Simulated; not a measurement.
Here is a job for the program.
Input:
```yaml
crystal:
  periodic: [false, false, false]
  atoms:
    - {symbol: C, position_ang: [-0.00131604, 0.04523262, -1.08238306]}
    - {symbol: Cl, position_ang: [0.00077875, -0.02676598, 0.64048998]}
    - {symbol: H, position_ang: [-0.03211593, 1.09416315, -1.42147319]}
    - {symbol: H, position_ang: [0.90873300, -0.42897516, -1.48626886]}
    - {symbol: H, position_ang: [-0.88195964, -0.48156210, -1.48628921]}
basis:
  gaussian:
    orbitals: 6-31G*
hamiltonian:
  xc: {name: B2GP-PLYP}
total_charge: 1
magnetization: {spin_polarized: true, initial_magnetization: 1}
```

### Question
What does this run give for the SCF-reference <S^2>, MP2 correlation energy, number of basis functions, total energy?

### Answer

```yaml
SCF-reference <S^2>: 0.755
MP2 correlation energy: -0.2809 Eh
number_of_basis_functions: 40
total_energy: -499.409142 Ha
```
